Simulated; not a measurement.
Total energies of MnH(CO)5 (C5HMnO5) from the program at PBE-D4/def2-TZVP, gas phase (1 Eh = 27.2114 eV = 2625.5 kJ/mol). The reference geometry is relaxed at PBE-D4/def2-SVP.

| state | geometry | energy (Eh) |
| --- | --- | --- |
| charge 0 singlet | reference | -1717.82061 |
| charge 1 doublet | reference | -1717.47445 |
| charge -1 doublet | reference | -1717.81629 |
| charge 0 triplet | relaxed at PBE-D4/def2-SVP | -1717.71532 |
| free Mn atom (sextet) | – | -1150.72327 |
| free H atom (doublet) | – | -0.49962 |
| free C atom (triplet) | – | -37.79597 |
| free O atom (triplet) | – | -75.00967 |

Question: Work out the vertical ionisation energy to the doublet.

Answer: E(charge 1 doublet) − E(charge 0 singlet) = -1717.47445 − (-1717.82061) = 0.34616 Eh = 9.42 eV. For comparison, −ε of the highest occupied level is 6.76 eV at this level, 2.66 eV less.

Question: Work out the vertical electron affinity, to the doublet.

Answer: E(charge 0 singlet) − E(charge -1 doublet) = -1717.82061 − (-1717.81629) = -0.00432 Eh = -0.12 eV; negative, so the extra electron isn't bound. The basis lacks diffuse functions, which makes affinities too small.

Question: Give the fundamental gap IE − EA, the Mulliken electronegativity (IE + EA)/2 and the hardness (IE − EA)/2.

Answer: From the values in Eh: IE − EA = 0.34616 − (-0.00432) = 0.35048 Eh = 9.54 eV; (IE + EA)/2 = 4.65 eV; (IE − EA)/2 = 4.77 eV. The HOMO–LUMO gap of the same run is 4.39 eV, 5.15 eV smaller than the fundamental gap.

Question: Which of the charge 0 states is lowest, and how far above it are the others?

Answer: The singlet. triplet: -1717.71532 − (-1717.82061) = 0.10529 Eh = 276.4 kJ/mol. A quintet, which d6 allows, wasn't run and may lie lower.

Question: What is the binding energy per atom against free atoms?

Answer: Atoms: 1 × (-1150.72327) + 1 × (-0.49962) + 5 × (-37.79597) + 5 × (-75.00967) = -1715.25109 Eh. Binding: -1715.25109 − (-1717.82061) = 2.56952 Eh = 69.92 eV, or 5.83 eV for each of 12 atoms (no zero-point energy, no counterpoise term).

The restricted singlet is unstable towards broken spin symmetry in Hartree–Fock (as tested in another run); at PBE-D4/def2-TZVP this wasn't settled. At PBE-D4/def2-TZVP the highest occupied level of the charge -1 doublet lies above zero (up to 2.65 eV). By energy differences it is unbound by 0.12 eV (vertical, to the charge 0 singlet, at PBE-D4/def2-TZVP) and held by the finite basis. At PBE-D4/def2-TZVP the gap within one spin of the charge -1 doublet nearly closes, so an electron or hole may be smeared out by delocalisation error.

Timing: 4 timed runs behind this (PBE-D4/def2-TZVP single point; inputs of 12 atoms) needed 2.9 to 13 s of wall time each, on 4 threads of Intel Xeon 6975P-C. Launch command: `dft run in.yaml --threads 4 --pin off --events-out ev --progress --plain --max-ram 9574MiB`. The hosts were shared, and the program was a development build.
